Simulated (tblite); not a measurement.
Calculated harmonic vibrations of the isolated species, GFN2-xTB (tblite), most abundant isotopes, no scaling. The method is semi-empirical: single wavenumbers can be off by several per cent or more. Modes of hydrogen on germanium, phosphorus and silicon can be 10 to 20 % off. One conformer each. Thermal functions are those of the rigid rotor and harmonic oscillator, without mixing of conformers.

Task: Order these by their ideal-gas entropy at 200 K and 1 bar, highest first (J/(mol K)).
A. `C=C[CH2][Ge@@H]1[CH2]C[C@@]1(C)CC`
B. `C=C[P@H](=O)CO`
C. `C[C@@H](F)[SiH2]C[SiH2]F`
D. `C[C@@H]1[C@H](/C(C)=C/C)[GeH2][CH2]C1`
E. `C[P@@H+]1C=CCC1`

Result: A (419.8), D (400.1), C (375.9), B (319.2), E (308.4).

```tsv
SMILES	atoms	mass (u)	symmetry number	modes under 300 cm⁻¹	ZPE (kJ/mol)	S translation (J/(mol K))	S rotation	S vibration	S	Cp
C=C[CH2][Ge@@H]1[CH2]C[C@@]1(C)CC	28	200.06	1	12	629.0	166.6	123.4	129.7	419.8	161.9
C/C=C(\C)[C@@H]1[GeH2][CH2]C[C@@H]1C	28	200.06	1	11	628.7	166.6	123.7	109.7	400.1	156.3
C[C@@H](F)[SiH2]C[SiH2]F	17	140.03	1	8	312.6	162.2	118.2	95.5	375.9	127.9
C=C[P@H](=O)CO	13	106.02	1	5	251.1	158.7	109.3	51.1	319.2	91.7
C[P@@H+]1C=CCC1	16	101.05	1	4	347.7	158.1	107.9	42.4	308.4	84.5
```

Entropies and Cp are for 200 K and 1 bar.

Run times: 4 of the runs behind this (GFN2-xTB harmonic vibrations; inputs of 13 to 28 atoms) took 0.24 to 7.2 s of wall time each, on one thread of various Arm Neoverse and Intel Xeon processors. The hosts were shared with other jobs.
